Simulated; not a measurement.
Input:

```yaml
crystal:
  periodic: [false, false, false]
  atoms:
    - { symbol: C, position_ang: [0.5444, -2.2609, -1.0191] }
    - { symbol: Si, position_ang: [0.4679, -0.4409, -0.5171] }
    - { symbol: C, position_ang: [1.4005, 0.6308, -1.6948] }
    - { symbol: S, position_ang: [-1.5137, 0.2323, -0.4929] }
    - { symbol: S, position_ang: [-1.3881, 2.0157, 0.4696] }
    - { symbol: Si, position_ang: [-1.701, 1.4219, 2.528] }
    - { symbol: H, position_ang: [0.1025, -2.3443, -2.0291] }
    - { symbol: H, position_ang: [-0.0451, -2.8199, -0.3475] }
    - { symbol: H, position_ang: [1.523, -2.5872, -1.0045] }
    - { symbol: H, position_ang: [1.023, -0.3157, 0.8824] }
    - { symbol: H, position_ang: [1.0099, 0.5871, -2.6725] }
    - { symbol: H, position_ang: [2.4963, 0.3126, -1.7188] }
    - { symbol: H, position_ang: [1.3817, 1.7027, -1.3782] }
    - { symbol: H, position_ang: [-0.7254, 0.3828, 2.9125] }
    - { symbol: H, position_ang: [-1.19984, 3.37409, 0.62364] }
    - { symbol: H, position_ang: [-3.0653, 0.8915, 2.7049] }
basis:
  gaussian: { orbitals: "6-31G*" }
hamiltonian:
  xc: b3lyp
  dispersion: d4
relax:
  f_tol: 0.02
  max_steps: 50
```

Run as:

```bash
$ dft run input.yaml --threads 2 --pin off --max-ram 3072MiB --backend cpu --events-out ev --progress --plain --runs-dir out
```

Hardware: 2 threads of Intel(R) Xeon(R) 6975P-C (Granite Rapids) (shared host).

Q: Roughly how long does this run take, and how much memory?

A: 89 s, with a peak of 0.38 GiB, for 25 ionic steps.
